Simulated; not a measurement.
Species: Np II. Configuration: [Rn] 5f4 6d1 7s1.

Calculated with a radial shooting solver on a logarithmic mesh with Libxc functionals: scalar-relativistic Kohn-Sham, LDA (Slater exchange, VWN5 correlation), spin-polarised, spherical densities, finite nucleus; open shells are filled with parallel spins first (spin-orbit coupling, left out, can overturn this in heavy ions); Fermi nuclear charge, rms radius 5.7436 fm.

Energy parts (Ry):
total: -57467.9859
kinetic: 67775.3755
electron-nucleus: -145631.5854
Hartree: 21321.9153
exchange-correlation: -933.6913

Orbitals (lengths in bohr, moments of r in powers of bohr):
| orbital | occ. | eigenvalue (Ry) | <1/r> |
|---|---|---|---|
| 1s up | 1 | -8742.165 | 124.9 |
| 1s down | 1 | -8742.164 | 124.9 |
| 2s up | 1 | -1642.087 | 29.45 |
| 2s down | 1 | -1642.084 | 29.45 |
| 2p up | 3 | -1360.804 | 24.48 |
| 2p down | 3 | -1360.801 | 24.48 |
| 3s up | 1 | -416.4994 | 10.85 |
| 3s down | 1 | -416.4717 | 10.85 |
| 3p up | 3 | -338.5857 | 9.454 |
| 3p down | 3 | -338.5572 | 9.454 |
| 3d up | 5 | -271.7466 | 8.763 |
| 3d down | 5 | -271.7232 | 8.763 |
| 4s up | 1 | -107.1552 | 4.741 |
| 4s down | 1 | -107.1336 | 4.741 |
| 4p up | 3 | -81.69333 | 4.161 |
| 4p down | 3 | -81.67321 | 4.161 |
| 4d up | 5 | -56.36351 | 3.759 |
| 4d down | 5 | -56.34148 | 3.760 |
| 4f up | 7 | -29.64109 | 3.418 |
| 4f down | 7 | -29.61072 | 3.419 |
| 5s up | 1 | -24.40728 | 2.149 |
| 5s down | 1 | -24.30996 | 2.153 |
| 5p up | 3 | -16.46863 | 1.851 |
| 5p down | 3 | -16.34504 | 1.855 |
| 5d up | 5 | -8.20274 | 1.536 |
| 5d down | 5 | -8.05185 | 1.541 |
| 6s up | 1 | -4.19960 | 0.9208 |
| 6s down | 1 | -4.03137 | 0.9174 |
| 6p up | 3 | -2.28479 | 0.7296 |
| 6p down | 3 | -2.13545 | 0.7247 |
| 5f up | 4 | -0.84073 | 0.9656 |
| 7s up | 1 | -0.74808 | 0.3456 |
| 5f down | 0 | -0.67493 | 0.9590 |
| 7s down | 0 | -0.64733 | 0.3327 |
| 6d up | 1 | -0.63775 | 0.4433 |
| 6d down | 0 | -0.52140 | 0.4285 |

The highest occupied level is 6d up at -8.677 eV. The configuration is held as typed, so some empty levels lie below it. The spin density at the nucleus is 189.2 e/bohr^3 (1s 0.6, 2s -1.7, 3s -7.2, 4s 5.6, 5s -34.0, 6s 15.5, 7s 210.5). The electron density at the nucleus is 7.433e+06 e/bohr^3 (large components only). For comparison, the ionisation energy in NIST's Atomic Spectra Database is 11.5 eV (semi-empirical). In exact Kohn-Sham theory the highest level is minus the ionisation energy, but local and semilocal functionals leave it too shallow, through self-interaction and a potential that decays too fast; potentials with the right tail come closer. The density falls to 0.001 e/bohr^3 at r = 4.70 bohr. Summed over all electrons, <r^2> = 77.59 bohr^2, which gives a Langevin (diamagnetic) susceptibility term of -61.4 x 10^-6 cm^3/mol.

Timing: the calculation behind this needed 0.37 s on one thread (processor not recorded).
